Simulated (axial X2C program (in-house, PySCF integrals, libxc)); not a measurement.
## What spin–orbit coupling does to TsH

Computed with an axial X2C code built on PySCF integrals. Spin-free means the one-electron spin-free X2C Hamiltonian; two-component (2c) means X2C with spin–orbit coupling and atomic mean-field two-electron Coulomb and Gaunt terms, so the difference of the two also holds small scalar two-electron terms. Basis: Ts dyall-v2z [12s14p10d6f], H dyall-v2z [5s1p] (cores contracted in-house); Gaussian nuclei, density fitting, unrestricted open shells. Masses: Ts 294 u (mass number), H 1.008 u.

Spin-free state: M_S = 0, Λ = 0 (closed shell); fragments Ts + H.

```tsv
level	Re (Å)	ωe (cm⁻¹)	De (eV)	μ (D)
PBE0	1.805	2040.6	2.766	-0.51
HF	1.793	2119.3	1.663	-0.69
MP2	1.783	2117.8	2.645	n/a
PW91	1.822	1968.2	2.880	-0.49
M06	1.826	1976.9	2.658	-0.66
```

Correlated methods: 50 electrons correlated (number of frozen shells: Ts 5 s, 4 p, 2 d, 1 f; H none), 96 virtual spin orbitals or spinors in MP2.

Dipoles are positive if H is the positive end.

Two-component determinant lowest at the distance of the search:

Ω = 0 (closed shell); fragments Ts + H.

```tsv
level	Re (Å)	ωe (cm⁻¹)	De (eV)	μ (D)
PBE0	1.963	1551.8	1.756	-2.02
HF	1.969	1569.2	0.666	-2.70
MP2	1.919	1652.7	1.540	n/a
PW91	1.982	1491.0	1.921	-1.89
M06	2.002	1459.5	1.861	-2.23
```

(1) From the two tables, how do the constants change at the MP2 level (2c against spin-free)?

The state is a single determinant with fixed occupations, the lowest that a limited PBE0 search found. The closed shell is kept restricted, so the energy runs too high when the bond is stretched far. Dissociation energies refer to the lowest single-determinant-based atoms at the same level and basis. Without a current term, density functionals place determinants with orbital angular momentum somewhat too high.

## Answers

(1) At the MP2 level Re goes up by 0.136 Å and ωe drops by 465.1 cm⁻¹; De changes by -1.105 eV.

Cost: 10 timed runs behind this (inputs of 2 atoms) took 1.1 to 5.1 s of wall time each (median 3 s), on one thread of Intel Xeon at 2.3 GHz. The hosts were shared with other jobs, which can slow a run.
